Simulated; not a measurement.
Task: Species: Pu+. Configuration: [Rn] 5f6 7s1. All-electron calculation, scalar-relativistic Kohn-Sham, r2SCAN, spin-unpolarised, spherical densities, finite nucleus; meta-GGA in the generalised Kohn-Sham scheme; Fermi nuclear charge, rms radius 5.8948 fm. Program: a radial shooting solver on a logarithmic mesh with Libxc functionals. Some entries of the table are withheld. Estimate them.

| orbital | occ. | eigenvalue (Ry) | r(max) (bohr) | <r^2> (bohr^2) |
|---|---|---|---|---|
| 1s | 2 | -8990.116 | 0.007815 | 0.0002464 |
| 2s | 2 | -1697.957 | 0.04671 | 0.003668 |
| 2p | 6 | -1400.683 | 0.04015 | 0.003317 |
| 3s | 2 | -433.0836 | 0.1323 | 0.02347 |
| 3p | 6 | (1) | 0.1356 | 0.02538 |
| 3d | 10 | -281.1955 | 0.1111 | 0.02120 |
| 4s | 2 | -112.6370 | 0.2944 | 0.1078 |
| 4p | 6 | -85.65311 | 0.3154 | 0.1263 |
| 4d | 10 | -59.10602 | 0.3184 | 0.1377 |
| 4f | 14 | -31.31441 | 0.2761 | 0.1355 |
| 5s | 2 | -25.55391 | 0.6098 | 0.4595 |
| 5p | 6 | -17.15182 | 0.6773 | 0.5846 |
| 5d | 10 | (2) | 0.7620 | 0.8095 |
| 6s | 2 | -4.14043 | 1.299 | 2.270 |
| 6p | 6 | -2.16088 | 1.560 | 3.528 |
| 7s | 1 | -0.64012 | 3.390 | 16.55 |
| 5f | 6 | -0.58190 | 0.9902 | 2.527 |

Result: 
(1) 3p eigenvalue (Ry): -350.6988
(2) 5d eigenvalue (Ry): -8.39605

The calculation behind this needed 0.37 s on one thread (processor not recorded).
